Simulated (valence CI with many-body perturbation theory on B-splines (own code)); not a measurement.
Bk¹⁶⁺: magnetic and hyperfine properties of the levels

Computed by relativistic CI+MBPT: three valence electrons over a frozen Dirac-Fock core [Xe] 4f14 5d10, a basis of 7 s, 7 p, 7 d, 7 f, 4 g, 2 h functions for each j, with the one-electron correlation potential Σ1, the two-electron term Σ2, the three-electron term Σ3, Breit, model QED; selected CI, second order for the rest, scaled by the run's own slope (own B-spline code, finite nucleus).

No measured levels were compared; by estimate terms of the open shell hold to a few per cent of their energy, and close levels can change places; configurations with another count of f electrons can be misplaced by thousands of cm⁻¹. The lowest computed level is not the ground level that NIST lists (2F°5/2, for many ions itself from theory).

A/g_I is the dipole constant over the nuclear g factor μ/I (μ in nuclear magnetons, uniformly magnetised nucleus), B/Q the quadrupole constant per barn. Both hold the static response of the core; the bare values leave it out. Large factors of s and p1/2 electrons are usually good to 5 to 10 %; those of open d and f shells near neutrality can be off by tens of per cent, and small factors of p3/2, d and f electrons come from cancelling terms and can be off by a factor of two or in sign, in half-filled shells by more. B is blank for J = 1/2, where it vanishes, and for nearly pure S terms. Energies count from the lowest level.

Levels are named by their leading jj configuration (3d3/2^4 stands for four electrons in 3d with j = 3/2), which in mixed levels can hold well under half, so a name can repeat and another be missing. Letters in brackets count levels of one name in rising energy.

```csv
Level,E (cm⁻¹),g,A/g_I (MHz),A/g_I bare,B/Q (MHz/b),B/Q bare
(6s^2 6p1/2) J=1/2,0,0.665,169000,160000,,
(5f5/2 6s^2) J=5/2,9288,0.855,1470,1680,3070,2290
(5f7/2 6s^2) J=7/2,27927,1.142,1020,1370,3650,2490
(6s^2 6p3/2) J=3/2,201340,1.333,9010,7750,23000,20900
(5f5/2 6s 6p1/2) J=5/2 [a],212290,0.733,-26200,-24400,1610,941
(5f5/2 6s 6p1/2) J=7/2,226180,0.995,49200,46500,-1920,-2410
(5f5/2 6s 6p1/2) J=3/2,227060,0.582,-120000,-113000,-1130,-1020
(6s 6p1/2^2) J=1/2,227770,2.198,501000,471000,,
(5f5/2^2 6s) J=7/2,228850,0.744,-26600,-25000,1290,801
(5f5/2 6s 6p1/2) J=5/2 [b],230630,1.044,57000,53900,4800,4360
(5f5/2^2 6s) J=9/2,233730,1.007,42200,40000,2030,1350
(5f7/2 6s 6p1/2) J=7/2 [a],235390,1.200,38100,36300,782,61.1
(5f5/2^2 6s) J=3/2,242850,0.486,-106000,-100000,-456,-560
(5f7/2 6s 6p1/2) J=9/2,243940,1.157,53500,50700,-2340,-2560
(5f5/2^2 6s) J=5/2,245720,1.053,56100,52900,454,274
(5f5/2 5f7/2 6s) J=11/2 [a],247230,1.129,37500,35700,3140,2110
(5f7/2 6s 6p1/2) J=7/2 [b],251570,1.024,-10700,-9660,4800,3940
(5f5/2 5f7/2 6s) J=7/2 [a],253060,1.211,50600,48200,-251,-273
(5f7/2 6s 6p1/2) J=5/2,253430,1.026,-68800,-64100,-1290,-1530
(5f5/2 5f7/2 6s) J=9/2 [a],256840,1.020,6070,6070,816,-25.9
(5f7/2^2 6s) J=13/2,258480,1.217,39000,37300,4000,2620
(5f5/2 5f7/2 6s) J=9/2 [b],260540,1.178,42000,40100,-98.8,-481
(5f5/2 5f7/2 6s) J=5/2 [a],264520,1.083,-4980,-4160,-351,-516
(5f5/2 5f7/2 6s) J=7/2 [b],268010,0.970,-26400,-24400,2290,1560
(5f5/2^2 6s) J=1/2,268770,2.581,362000,344000,,
(5f5/2 5f7/2 6s) J=3/2 [a],270690,1.441,33600,32500,1280,829
(5f5/2 5f7/2 6s) J=5/2 [b],271400,1.226,67200,63700,-1570,-1160
(5f5/2 5f7/2 6s) J=11/2 [b],272580,1.026,-30500,-28100,4880,3330
(5f7/2^2 6s) J=9/2,274120,1.159,55300,52200,-395,-435
(5f5/2 5f7/2 6s) J=3/2 [b],277280,1.137,17400,16700,-1010,-695
(5f5/2 5f7/2 6s) J=13/2,281990,1.088,39400,37300,6660,4660
(5f7/2^2 6s) J=7/2,283390,1.092,-46200,-42700,-792,-599
(5f7/2^2 6s) J=11/2,285080,0.988,-35400,-32900,5460,3780
(5f5/2 5f7/2 6s) J=1/2,289150,0.797,-26600,-26700,,
(5f7/2^2 6s) J=5/2,290110,1.335,99000,93700,-2210,-1470
(5f7/2^2 6s) J=3/2,301070,1.236,-84000,-77400,-1970,-1380
(5f7/2^2 6s) J=1/2,328950,1.964,495000,465000,,
(6s 6p1/2 6p3/2) J=3/2 [a],403850,1.626,102000,95300,18500,16800
(5f5/2 6s 6p3/2) J=7/2 [a],411970,1.143,56100,52700,4900,4230
(5f5/2 6s 6p3/2) J=5/2 [a],412280,1.085,38900,36400,-2810,-2490
```

The run behind this took 2.3 min on one thread of Intel Xeon at 2.3 GHz. The host was shared with other jobs.
